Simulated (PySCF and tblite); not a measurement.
The numbers below are computed, except where a source is named.
C6H6O3, numbered as in [CH3:1][C:2](=[O:3])[c:4]1[cH:5][cH:6][c:7]([OH:8])[o:9]1.

Search: ETKDG and KDG, MMFF94s, GFN2-xTB, 90 starts; geometries at GFN2-xTB. Free energies are PBE0-D3(BJ)/pcSseg-1 single points with GFN2-xTB rigid-rotor and vibrational terms (modes under about 100 cm⁻¹ blended into free rotors). Symmetry numbers and mirror images are counted. Conformers within 2.5 kcal/mol (GFN2-xTB free energy) were kept, 4 at most. Couplings: B3LYP/pcSseg-1 with pcJ-1 on H (gas phase; spin-dipole term only for pairs with B, N, F, Si or P). Couplings are for ¹H. Codes: tblite and PySCF.

Torsions listed: O3–C2–C4–O9, O9–C7–O8–H8.

| conformer | shape | weight % |
| --- | --- | --- |
| 1 | 180°, 0° | 83.5 |
| 2 | 0°, 0° | 16.5 |

(1) Give the couplings in each conformer and the averages at 298.15 K (pairs that fast motion interchanges averaged).

Other tautomers (keto or thione forms) aren't considered and may dominate.

Answers

(1) 
```tsv
coupling	pairs	1	2	average (Hz)
²J(H1,H1)	3	-15.2	-15.3	-15.2
³J(H5,H6)	1	4.4	4.3	4.4
⁴J(H6,H8)	1	-0.6	-0.6	-0.6
```


Conformer gaps in pcSseg-1 on xTB geometries can be 2 kcal/mol off for S=O, P=O and other polar bonds.

The calculation behind this (15 atoms in its input) needed 2 min (wall time) on one thread of Intel Xeon Platinum 8488C. The host was shared with other jobs.
